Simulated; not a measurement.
Question: All-electron atom: No18+ in [Hg] 5f4 (the NIST ground configuration). All-electron calculation, Dirac Kohn-Sham, PBE, spin-unpolarised, spherical densities, point nucleus; open shells are shared between the two j in proportion to 2j + 1. Program: a radial shooting solver on a logarithmic mesh with Libxc functionals. Some entries of the table are withheld. Estimate them.

orbital     occ.  eigenvalue (hartree)  <r^2> (bohr^2)  <r> (bohr)
1s1/2          2             -5526.955       0.0001916     0.01157
2s1/2          2             -1086.810        0.002774     0.04770
2p1/2          2             -1050.928        0.001864     0.03802
2p3/2          4             -812.0741        0.003020     0.04974
3s1/2          2             -293.6849         0.01808      0.1251
3p1/2          2                   (1)         0.01608      0.1168
3p3/2          4                   (2)         0.02209      0.1377
3d3/2          4             -196.9205         0.01635      0.1180
3d5/2          6             -186.2643         0.01791      0.1240
4s1/2          2             -89.50809         0.08203      0.2692
4p1/2          2             -82.06431         0.08084      0.2661
4p3/2          4             -66.52761          0.1060      0.3055
4d3/2          4             -55.16170          0.1026         (3)
4d5/2          6             -52.43915          0.1101         (4)
4f5/2          6                   (5)         0.09798      0.2907
4f7/2          8                   (6)          0.1014      0.2960
5s1/2          2             -31.35292          0.3245      0.5389
5p1/2          2             -28.22241          0.3423      0.5523
5p3/2          4             -23.94728          0.4389      0.6262
5d3/2          4             -19.36323          0.4991      0.6653
5d5/2          6             -18.68895          0.5310      0.6865
6s1/2          2             -14.33314           1.136       1.013
5f5/2    1.71429             -13.25802          0.6870      0.7765
5f7/2    2.28571             -13.10947          0.7048      0.7867
6p1/2          0             -13.08327           1.245       1.059
6p3/2          0             -11.75611           1.525       1.173
7s1/2          0              -8.35793             (7)       1.669

Answer: 
(1) 3p1/2 eigenvalue (hartree): -277.5558
(2) 3p3/2 eigenvalue (hartree): -221.0197
(3) 4d3/2 <r> (bohr): 0.2984
(4) 4d5/2 <r> (bohr): 0.3095
(5) 4f5/2 eigenvalue (hartree): -37.49019
(6) 4f7/2 eigenvalue (hartree): -36.72141
(7) 7s1/2 <r^2> (bohr^2): 3.082

Run time: the calculation behind this took 0.22 s of wall time on one thread (processor not recorded).
